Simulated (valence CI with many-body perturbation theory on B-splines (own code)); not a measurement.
# Rh²²⁺: what the settings do

Computed by valence CI with perturbative core correlation (CI+MBPT): five valence electrons over a frozen Dirac-Fock core [Ar], radial functions for each j: 6 s, 6 p, 5 d, 5 f, 1 g, with the one-electron correlation potential Σ1, the two-electron term Σ2, the three-electron term Σ3, Breit, model QED; selected CI, second order for the rest, scaled by the run's own slope (own B-spline code, finite nucleus).

No measured levels were compared; by estimate terms of the open shell hold to 2 to 4 % of their energy, and close levels can change places. Among the levels kept, up to 510 cm⁻¹ of a level comes from second order outside the variational space, and about a tenth of that is noise between levels of different J, which matters for small intervals. Only levels of the ground parity were solved; by the run's estimate the other parity begins above the list, which can be wrong where configurations are misplaced.

The reference run has the lowest level 3d⁵ ⁶S_5/2 and an ionisation energy of 1060.96 eV. Its largest variational space holds 9986 state functions.

Names give the largest LS component (configuration and term), which can be under half, so a name can repeat, a term be missing and a line seem to break the LS rules; names also repeat where a configuration has a term twice. Letters in brackets count levels of one name in rising energy.

Changed runs:
A. scale of Σ1 1 → 0; scale of Σ2 1 → 0; three-electron term on → off; QED terms on → off
B. size limit of the variational space 10000 → 3000
C. Breit term on → off; QED terms on → off
D. size limit of the variational space 10000 → 100; second order for the rest on → off (bad on purpose)

Excitation energies of the reference run in cm⁻¹, and shifts in cm⁻¹:

```csv
Level,Reference,A,B,C,D
3d⁵ ⁴G_5/2 [a],87219,+5906,+7.8,-1918,+4261
3d⁵ ⁴G_7/2,107387,+3993,+394,+478,+3721
3d⁵ ⁴G_11/2,110140,+3176,+386,+2626,+2343
3d⁵ ⁴P_3/2,111611,+5920,+376,-687,+4745
3d⁵ ⁴G_5/2 [b],113866,+3811,-11,-354,+3461
3d⁵ ⁴G_9/2,115203,+2951,+410,+1818,+3317
3d⁵ ⁴P_1/2,124193,+5332,+325,-114,+4198
3d⁵ ⁴D_7/2,139028,+4620,+356,+1307,+4193
3d⁵ ⁴D_5/2,148567,+5046,-2.4,+413,+4843
3d⁵ ⁴D_1/2,156602,+4482,+367,+798,+3455
3d⁵ ²I_11/2,159560,+2824,+525,+2532,+2886
3d⁵ ⁴D_3/2,160854,+4322,+382,+1226,+4887
Ionisation energy (eV),1060.96,-10.74,+0.005,-0.05,-0.47
```

Run times: 5 timed runs behind this took 10 to 26 s of wall time each (median 23 s), on one thread of Intel Xeon 6975P-C (Granite Rapids). The hosts were shared, so the times are rough.
